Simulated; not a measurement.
Program: an electronic-structure code.

The input (input.yaml):

```yaml
crystal:
  periodic: [false, false, false]
  atoms:
    - { symbol: B, position_ang: [-0.003999, 0.022417, -1.402271] }
    - { symbol: H, position_ang: [-0.006136, 0.141649, -0.227631] }
    - { symbol: F, position_ang: [1.116927, -0.044649, -2.068161] }
    - { symbol: F, position_ang: [-1.122508, -0.045848, -2.072094] }
    - { symbol: Si, position_ang: [0.008335, -0.022084, 4.697074] }
    - { symbol: H, position_ang: [-0.756467, -1.198543, 5.154746] }
    - { symbol: H, position_ang: [1.404901, -0.083585, 5.170538] }
    - { symbol: H, position_ang: [-0.641054, 1.230642, 5.130001] }
magnetization:
  spin_polarized: true
  initial_magnetization: 1
basis:
  gaussian: { orbitals: "6-31G*" }
hamiltonian:
  xc: hf
neb:
  order_check: false
  images: 0
  f_tol: 0.05
  max_iterations: 8
  final_atoms:
    - { symbol: B, position_ang: [0.00273156, -0.37555145, -1.14204604] }
    - { symbol: H, position_ang: [0.00942838, -0.22232593, 2.08825445] }
    - { symbol: F, position_ang: [1.12190713, 0.28834634, -1.11521753] }
    - { symbol: F, position_ang: [-1.13502659, 0.25565668, -1.10887879] }
    - { symbol: Si, position_ang: [0.00207279, -0.03242833, 3.55276658] }
    - { symbol: H, position_ang: [-0.75970796, -1.12864846, 4.18034684] }
    - { symbol: H, position_ang: [1.38965379, -0.04474219, 4.05219749] }
    - { symbol: H, position_ang: [-0.6310601, 1.25969234, 3.87477898] }
  initial_path:
    images:
      - { positions_ang: [[-0.003999, 0.022417, -1.402271], [-0.006136, 0.141649, -0.227631], [1.116927, -0.044649, -2.068161], [-1.122508, -0.045848, -2.072094], [0.008335, -0.022084, 4.697074], [-0.756467, -1.198543, 5.154746], [1.404901, -0.083585, 5.170538], [-0.641054, 1.230642, 5.130001]] }
      - { positions_ang: [[-0.0027427, 0.01454324, -0.93484711], [-0.00410596, 0.09435275, 0.32824611], [1.12554648, -0.03030863, -1.59882248], [-1.12947684, -0.03112027, -1.60134698], [0.00561642, -0.01440964, 4.19804931], [-0.7520912, -1.18464406, 4.66592088], [1.39491488, -0.07692741, 4.67611447], [-0.63766208, 1.22851303, 4.6488878]] }
      - { positions_ang: [[-0.00148641, 0.00666948, -0.46742322], [-0.00207593, 0.04705649, 0.88412322], [1.13416597, -0.01596827, -1.12948395], [-1.13644569, -0.01639254, -1.13059995], [0.00289784, -0.00673527, 3.69902462], [-0.74771539, -1.17074513, 4.17709576], [1.38492877, -0.07026983, 4.18169094], [-0.63427015, 1.22638406, 4.16777459]] }
      - { positions_ang: [[-0.00023011, -0.00120428, 6.7e-07], [-4.589e-05, -0.00023976, 1.44000033], [1.14278545, -0.0016279, -0.66014543], [-1.14341453, -0.0016648, -0.65985293], [0.00017926, 0.00093909, 3.19999992], [-0.74333959, -1.15684619, 3.68827064], [1.37494265, -0.06361224, 3.6872674], [-0.63087823, 1.22425509, 3.68666139]] }
      - { positions_ang: [[0.00075711, -0.12598667, -0.38068157], [0.0031122, -0.07426848, 1.65608504], [1.13582601, 0.09503018, -0.81183613], [-1.14061855, 0.08410903, -0.80952822], [0.00081044, -0.01018338, 3.31758881], [-0.74879571, -1.14744695, 3.85229604], [1.37984636, -0.05732223, 3.80891077], [-0.63093885, 1.23606751, 3.74936725]] }
      - { positions_ang: [[0.00174434, -0.25076906, -0.7613638], [0.00627029, -0.14829721, 1.87216974], [1.12886657, 0.19168826, -0.96352683], [-1.13782257, 0.16988285, -0.9592035], [0.00144161, -0.02130586, 3.4351777], [-0.75425184, -1.1380477, 4.01632144], [1.38475008, -0.05103221, 3.93055413], [-0.63099948, 1.24787992, 3.81207312]] }
      - { positions_ang: [[0.00273156, -0.37555145, -1.14204604], [0.00942838, -0.22232593, 2.08825445], [1.12190713, 0.28834634, -1.11521753], [-1.13502659, 0.25565668, -1.10887879], [0.00207279, -0.03242833, 3.55276658], [-0.75970796, -1.12864846, 4.18034684], [1.38965379, -0.04474219, 4.05219749], [-0.6310601, 1.25969234, 3.87477898]] }
```

Run as:

```bash
$ dft run input.yaml --threads 1 --pin off --max-ram 2048MiB --backend cpu --events-out ev --progress --plain --runs-dir out
```

Task: What does the program answer?

Result: The input was rejected before any iteration.

```
Error: 2 input errors — fix all and re-run
  1. invalid value for `neb.images`: must be ≥ 1; got 0
  2. invalid value for `neb.initial_path`: its number of entries is 7 where neb.images is 0 — a listed band holds both endpoints and every movable image in path order, neb.images + 2 = 2 entries, and is never re-spaced: set neb.images to 5, or list 2 entries
```

The run behind this (8 atoms in its input) lasted 0.02 s of wall time on one thread of Arm Neoverse V2. The host was shared with other jobs. The program was a development build.
